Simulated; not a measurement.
Effect of the nuclear size on neutral berkelium, [Rn] 5f9 7s2. Calculated with a radial shooting solver on a logarithmic mesh with Libxc functionals: Dirac Kohn-Sham, PBE, spin-unpolarised, spherical densities, finite nucleus; open shells fill j = l - 1/2 first; Fermi nuclear charge, rms radius 5.82 fm. The rms radius is varied about that value; shifts are against it.

rms radius (fm)  total energy shift (eV)  density at nucleus (e/bohr^3)  1s1/2 shift (meV)  2s1/2 shift (meV)  6s1/2 shift (meV)  6p1/2 shift (meV)  7s1/2 shift (meV)  5f7/2 shift (meV)  7p1/2 (empty) shift (meV)
5.1                                 -136                      1.028e+07             -52000              -9250              -29.7              0.357              -1.32               4.31                      0.941
5.4664                             -67.4                      9.836e+06             -25700              -4570              -14.7              0.174             -0.654               2.13                      0.465
5.8153                                 0                      9.453e+06              0.000              0.000              0.000              0.000              0.000              0.000                      0.000
6.2282                              81.7                      9.045e+06              31100               5530               17.8             -0.206              0.792              -2.58                     -0.563
6.6294                               163                      8.688e+06              62000              11000               35.4             -0.406               1.58              -5.14                      -1.12

Slopes of the eigenvalues against <r^2> in GHz/fm^2, as finite differences over the two radii next to the reference (eigenvalue slopes, not the field-shift constants of lines): 1s1/2 1540000, 2s1/2 274000, 6s1/2 881, 6p1/2 -10.3, 7s1/2 39.2, 5f7/2 -128, 7p1/2 (empty) -27.9.

Cost: 5 timed runs behind this took 0.25 s of wall time each, on one thread (processor not recorded).
